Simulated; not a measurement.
A set of 12 reactions (ligand exchange), with CCSD(T)/CBS values in kJ/mol:

```csv
reaction,ΔE
`BC(Cl)BO` + `C1N[SiH2]1` → `BN1C[SiH2]1` + `OBCCl`,-127.0
`C=C=C([SiH3])BF` + `FCS` → `FBSCF` + `C=C=C[SiH3]`,-35.1
`O[SiH](O)C[SiH2]F` + `[OH][GeH3]` → `O[SiH](O)[O][GeH3]` + `C[SiH2]F`,-116.5
`BC([SiH3])[SiH2]Cl` + `[NH2][In]([OH])[SH]` → `[NH2][In]([SH])[O][SiH3]` + `BC[SiH2]Cl`,-90.0
`B[SiH](F)Cl` + `[OH][GeH3]` → `F[SiH](Cl)[O][GeH3]` + BH₃,-161.1
`CO[SiH](F)O[SiH2]Cl` + `C[NH][GeH2][Cl]` → `C[N]([SiH2]Cl)[GeH2][Cl]` + `CO[SiH](O)F`,47.8
`BB1OC1F` + `CC=N` → `BN=CC` + `FC1BO1`,-120.8
`OC#C[SiH3]` + `[CH3][Al]([F])[SH]` → `[CH3][Al]([F])[S][SiH3]` + `C#CO`,-16.7
`CN[SiH](F)OC` + H₂Se → `CO[SiH](F)[SeH]` + CH₃NH₂,10.5
`C/C(O)=N\[SiH3]` + `CSS` → `CSS[SiH3]` + `CC(=N)O`,-15.2
`[CH3][AlH][SiH2]F` + `[AlH2][SH]` → `F[SiH2][S][AlH2]` + `[CH3][AlH2]`,-79.2
`CN[SiH2]OC` + HCl → `CN[SiH2]Cl` + CH₃OH,-4.4
```

Calculated with an electronic-structure code (gas phase, PBE0-D4/def2-TZVP geometries, no zero-point term in ΔE). CCSD(T)/CBS adds triple-zeta CCSD(T) − MP2 to the extrapolated MP2 energy (def2 sets, frozen cores). This one scheme is used for every species. Functionals use def2-TZVPP. B3LYP here is the variant with VWN-RPA as its local correlation; programs differ in this. def2 core potentials past Kr. For Ge, In, Se outer-core shells are correlated without core-valence functions, which leaves a few kJ/mol of doubt a bond. Scalar relativity is left out up to krypton. Each species was taken in one conformer, which may not be the lowest.

(1) Give the mean, mean absolute and largest difference (level minus CCSD(T)/CBS, kJ/mol) for: r2SCAN-D4, ωB97X-V, B2PLYP, PBE, B3LYP, MP2/def2-TZVPP, SCS-MP2/def2-TZVPP, CCSD/def2-TZVPP, CCSD(T)/def2-TZVPP, MP2/def2-QZVPP, SCS-MP2/def2-QZVPP, HF/CBS(def2), MP2/CBS(def2), CCSD/CBS(def2). (Best estimate.)

The largest T1 diagnostic in the set is 0.016, for `BB1OC1F` (customary mark 0.02).

CCSD(T)/CBS is a level of theory with its own doubt, and the functionals carry their triple-zeta basis error, so these figures describe this set and don't rank the functionals.

Results:

(1) The program gave:
| level | mean | mean absolute | largest |
| --- | --- | --- | --- |
| r2SCAN-D4 | 0.9 | 2.7 | 6.4 |
| ωB97X-V | 1.7 | 1.9 | 3.9 |
| B2PLYP | -0.1 | 4.3 | -7.6 |
| PBE | 4.1 | 8.9 | 31.3 |
| B3LYP | 1.4 | 7.1 | 10.3 |
| MP2/def2-TZVPP | -2.2 | 3.4 | -9.8 |
| SCS-MP2/def2-TZVPP | -1.3 | 4.4 | -9.1 |
| CCSD/def2-TZVPP | 1.2 | 3.8 | 6.8 |
| CCSD(T)/def2-TZVPP | 1.1 | 2.1 | 4.8 |
| MP2/def2-QZVPP | -2.9 | 3.2 | -11.6 |
| SCS-MP2/def2-QZVPP | -2.0 | 4.0 | -9.2 |
| HF/CBS(def2) | -1.8 | 14.1 | -34.9 |
| MP2/CBS(def2) | -3.3 | 3.7 | -12.8 |
| CCSD/CBS(def2) | 0.2 | 2.0 | -4.8 |

Wall times of runs on species here (2 to 14 atoms): PBE0-D4/def2-TZVPP single point (47 runs), 0.2 to 16 s each on 2 to 4 threads, plus one NVIDIA H100 GPU for 5 of the runs; wB97X-V/def2-TZVPP single point (47 runs), 0.6 to 33 s each on 2 to 4 threads, plus one NVIDIA H100 GPU for 5 of the runs; CCSD(T)/def2-QZVPP single point (8 runs), 0.95 s to 6.2 min each on 2 to 4 threads; PBE0-D4/def2-TZVP vibrational analysis (36 runs), 1.5 s to 3 min each on 2 to 4 threads, plus one NVIDIA H100 GPU for one of the runs. They ran on various AMD EPYC, Arm Neoverse and Intel Xeon processors (where recorded). Some hosts and some GPUs were shared, so the times are rough. The program was a development build.
